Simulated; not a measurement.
Rg, 111 electrons, occupied as [Rn] 5f14 6d10 7s0.5 7d0.5 (fractional occupations, a model configuration).

Calculated with a radial shooting solver on a logarithmic mesh with Libxc functionals: scalar-relativistic Kohn-Sham, PBEsol, spin-unpolarised, spherical densities, finite nucleus; Fermi nuclear charge, rms radius 6.05 fm (estimated from 0.836 A^(1/3) + 0.57 fm).

Energy parts (Ry):
total: -91541.6330
kinetic: 120161.9287
electron-nucleus: -243099.1112
Hartree: 32717.2097
exchange-correlation: -1321.6602

Orbitals (lengths in bohr, moments of r in powers of bohr; <r^-3> diverges for s and p1/2; r(90%) holds 90 % of the orbital's charge):
orbital,occ.,eigenvalue (Ry),<r^-3>,<r^2>,r(90%),<1/r>
1s,2,-13775.51,-,0.0001453,0.0190,182.6
2s,2,-2791.377,-,0.002115,0.0663,43.14
2p,6,-2111.777,111100,0.002181,0.0692,30.99
3s,2,-745.8531,-,0.01375,0.161,15.41
3p,6,-564.2984,29120,0.01640,0.178,12.12
3d,10,-451.7368,2591,0.01400,0.169,10.92
4s,2,-211.5372,-,0.06147,0.333,6.739
4p,6,-152.7671,8417,0.07748,0.376,5.501
4d,10,-109.9391,705.4,0.08359,0.397,4.923
4f,14,-69.85480,165.5,0.07578,0.390,4.565
5s,2,-54.09656,-,0.2379,0.648,3.189
5p,6,-34.58245,2388,0.3188,0.754,2.613
5d,10,-19.07235,175.8,0.4114,0.868,2.228
6s,2,-9.49949,-,1.007,1.34,1.436
5f,14,-4.87973,29.29,0.6217,1.10,1.779
6p,6,-4.37344,457.9,1.611,1.71,1.097
7s,0.5,-0.83117,-,7.061,3.66,0.5074
6d,10,-0.70752,17.18,3.912,2.80,0.7120
7d,0.5,-0.03211,0.02439,278.8,22.5,0.07166

The highest occupied level is 7d at -0.437 eV. Summed over all electrons, <r^2> = 211.7 bohr^2, which gives a Langevin (diamagnetic) susceptibility term of -168 x 10^-6 cm^3/mol. The electron density at the nucleus is 3.691e+07 e/bohr^3 (large components only). The density falls to 0.001 e/bohr^3 at r = 4.17 bohr.

Time and hardware: the run behind this needed 0.34 s (wall time) on one thread (processor not recorded).
